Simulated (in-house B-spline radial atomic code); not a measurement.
Response and correlation along the 100-electron series, closed shell [Rn] 5f14; the second-order energy is extrapolated in partial waves. Computed with an all-electron radial atomic-structure program (B-spline basis): relativistic RPA and second-order many-body perturbation theory on Dirac-Hartree-Fock.

For ions that NIST doesn't list, the configuration is carried over from the isoelectronic series.

| ion | Z | dipole polarisability (bohr³) | quadrupole polarisability (bohr⁵) | ratio of RPA to uncoupled dipole | second order correlation energy (Eh) | C6 of two such ions (Eh bohr⁶) |
| --- | --- | --- | --- | --- | --- | --- |
| No2+ | 102 | 8.4937 | 20.122 | 0.76088 | -7.8908 | 60.157 |
| Lr3+ | 103 | 5.9997 | 11.504 | 0.74003 | -7.8571 | 40.612 |
| Rf4+ | 104 | 4.607 | 7.6262 | 0.73657 | -7.8404 | 29.103 |
| Db5+ | 105 | 3.6942 | 5.4215 | 0.73768 | -7.8348 | 21.687 |
| Sg6+ | 106 | 3.0458 | 4.0235 | 0.74015 | -7.8369 | 16.632 |
| Bh7+ | 107 | 2.5617 | 3.0777 | 0.74296 | -7.8446 | 13.044 |
| Hs8+ | 108 | 2.1876 | 2.4087 | 0.74576 | -7.8566 | 10.418 |
| Mt9+ | 109 | 1.891 | 1.9197 | 0.74842 | -7.8719 | 8.4471 |
| Ds10+ | 110 | 1.6511 | 1.553 | 0.7509 | -7.89 | 6.9375 |
| Rg11+ | 111 | 1.4538 | 1.2722 | 0.75322 | -7.9103 | 5.7611 |
| Cn12+ | 112 | 1.2893 | 1.0534 | 0.75538 | -7.9324 | 4.8304 |
| Fl14+ | 114 | 1.0325 | 0.74186 | 0.7593 | -7.9817 | 3.48 |
| Mc15+ | 115 | 0.93108 | 0.62967 | 0.7611 | -8.0084 | 2.9852 |
| Lv16+ | 116 | 0.84327 | 0.53795 | 0.76281 | -8.0363 | 2.5763 |
| Ts17+ | 117 | 0.76677 | 0.4623 | 0.76444 | -8.0653 | 2.2358 |
| Og18+ | 118 | 0.6997 | 0.39942 | 0.76601 | -8.0959 | 1.9502 |

How fast does the dipole polarisability fall along the series?

From 8.494 to 0.6997 bohr³; a fit of its logarithm against log Z from Z = 102 to 118 has slope -16.04.

Cost: 16 timed runs behind this took 21 to 57 s of wall time each (median 35 s), on one thread (processor not recorded).
